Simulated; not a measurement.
cis-[CoCl2(en)2]+ (C₄H₁₆Cl₂CoN₄⁺). Total charge 1; singlet. Geometry PBE-D4/def2-SVP.

```xyz
27

C    -2.207    0.886    0.979
C    -1.296    0.662    2.177
C     1.364    0.065   -2.234
C     2.319    0.297   -1.071
Cl   -1.803   -2.130   -0.285
Cl    1.378   -2.359    0.636
Co   -0.071   -0.747    0.058
N    -1.397    0.716   -0.267
N    -0.594   -0.617    1.940
N     0.440   -1.009   -1.813
N     1.510    0.475    0.174
H    -1.010    1.622   -0.575
H    -2.021    0.375   -1.016
H    -2.707    1.875    1.015
H    -2.985    0.098    0.953
H    -0.539    1.470    2.265
H    -1.876    0.656    3.124
H    -1.242   -1.423    2.024
H     0.184   -0.797    2.593
H     0.925   -1.924   -1.762
H    -0.367   -1.138   -2.442
H     1.920   -0.195   -3.160
H     0.770    0.977   -2.457
H     2.937   -0.609   -0.914
H     2.994    1.158   -1.252
H     1.303    1.473    0.333
H     2.071    0.143    0.976
```

Single mean-field runs in def2-TZVP are fitted with def2-universal-jkfit. The restricted singlet is unstable towards broken spin symmetry in Hartree–Fock (as tested in another run); at HF/STO-3G, PBE-D4/def2-SVP, r2SCAN-D4/def2-TZVP, PBE0-D4/def2-SVP and others this wasn't settled. Another isomer (singlet) lies 0.66 eV lower at PBE0-D4/def2-TZVP; other spin states weren't run for this one.

(1) Estimate the orbital energies around the gap (eV) with HF/STO-3G, PBE-D4/def2-SVP, r2SCAN-D4/def2-TZVP, PBE0-D4/def2-SVP, PBE0-D4/def2-TZVP.

## Answers

(1) 
| orbital | HF/STO-3G | PBE-D4/def2-SVP | r2SCAN-D4/def2-TZVP | PBE0-D4/def2-SVP | PBE0-D4/def2-TZVP |
| --- | --- | --- | --- | --- | --- |
| HOMO−13 | -18.10 | -12.98 | -13.40 | -14.57 | -14.57 |
| HOMO−12 | -17.90 | -12.81 | -13.21 | -14.38 | -14.38 |
| HOMO−11 | -17.44 | -12.65 | -13.05 | -14.21 | -14.21 |
| HOMO−10 | -17.02 | -12.51 | -12.88 | -14.05 | -14.04 |
| HOMO−9 | -16.97 | -11.77 | -12.18 | -13.29 | -13.31 |
| HOMO−8 | -15.82 | -11.10 | -11.61 | -13.10 | -13.23 |
| HOMO−7 | -15.68 | -11.07 | -11.52 | -12.79 | -12.89 |
| HOMO−6 | -15.61 | -10.45 | -11.14 | -12.67 | -12.76 |
| HOMO−5 | -13.36 | -10.05 | -10.75 | -12.31 | -12.44 |
| HOMO−4 | -12.43 | -10.00 | -10.67 | -12.26 | -12.40 |
| HOMO−3 | -11.88 | -9.31 | -9.85 | -10.96 | -11.14 |
| HOMO−2 | -11.78 | -8.97 | -9.76 | -10.87 | -11.05 |
| HOMO−1 | -11.65 | -8.93 | -9.69 | -10.84 | -11.02 |
| HOMO | -11.23 | -8.68 | -9.49 | -10.63 | -10.84 |
| LUMO | 7.09 | -6.76 | -6.90 | -5.75 | -5.88 |
| LUMO+1 | 8.60 | -6.55 | -6.64 | -5.42 | -5.54 |
| LUMO+2 | 8.98 | -4.49 | -4.21 | -3.65 | -3.96 |
| LUMO+3 | 9.13 | -3.40 | -3.23 | -2.49 | -2.98 |
| LUMO+4 | 9.95 | -3.26 | -3.02 | -2.35 | -2.73 |
| LUMO+5 | 10.02 | -2.81 | -2.63 | -1.92 | -2.41 |

Time and hardware: 5 timed runs behind this (inputs of 27 atoms) needed 1.9 to 4 s of wall time each (median 3.5 s), on one NVIDIA H100 GPU, with 2 threads of AMD EPYC 7R13. For example: PBE-D4/def2-SVP single point, 3.1 s; PBE0-D4/def2-SVP single point, 3.5 s; r2SCAN-D4/def2-TZVP single point, 3.9 s; PBE0-D4/def2-TZVP single point, 4 s. Launch command: `dft run in.yaml --threads 2 --pin off --events-out ev --progress --plain --max-ram 22528MiB --backend cuda --devices 0, --max-vram 18GiB`. Each time covers all that its run computed. The hosts and some GPUs were shared with other jobs. The program was a development build.
